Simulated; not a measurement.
Problem. U47+, configuration [Kr] 4d9 (the NIST ground configuration). Calculated with a radial shooting solver on a logarithmic mesh with Libxc functionals: scalar-relativistic Kohn-Sham, BLYP, spin-polarised, spherical densities, finite nucleus; open shells are filled with parallel spins first (spin-orbit coupling, left out, can overturn this in heavy ions); Fermi nuclear charge, rms radius 5.8571 fm. Some entries of the table are withheld. Estimate them.

| orbital | occ. | eigenvalue (eV) | r(max) (bohr) |
|---|---|---|---|
| 1s up | 1 | -118137.3 | 0.008131 |
| 1s down | 1 | -118137.2 | 0.008131 |
| 2s up | 1 | -23889.54 | 0.04832 |
| 2s down | 1 | -23888.15 | 0.04832 |
| 2p up | 3 | -20235.83 | 0.04127 |
| 2p down | 3 | -20234.63 | 0.04127 |
| 3s up | 1 | -7650.748 | 0.1364 |
| 3s down | 1 | -7650.060 | 0.1364 |
| 3p up | 3 | -6630.870 | 0.1389 |
| 3p down | 3 | -6630.111 | 0.1389 |
| 3d up | 5 | -5757.547 | (1) |
| 3d down | 5 | -5756.385 | (2) |
| 4s up | 1 | -3351.055 | 0.2936 |
| 4s down | 1 | -3347.994 | 0.2936 |
| 4p up | 3 | (3) | 0.3094 |
| 4p down | 3 | (4) | 0.3094 |
| 4d up | 5 | -2642.613 | 0.3055 |
| 4d down | 4 | -2639.595 | 0.3055 |

Solution. 
(1) 3d up r(max) (bohr): 0.1135
(2) 3d down r(max) (bohr): 0.1135
(3) 4p up eigenvalue (eV): -2986.538
(4) 4p down eigenvalue (eV): -2983.539

Run time: the calculation behind this took 0.2 s of wall time on one thread (processor not recorded).
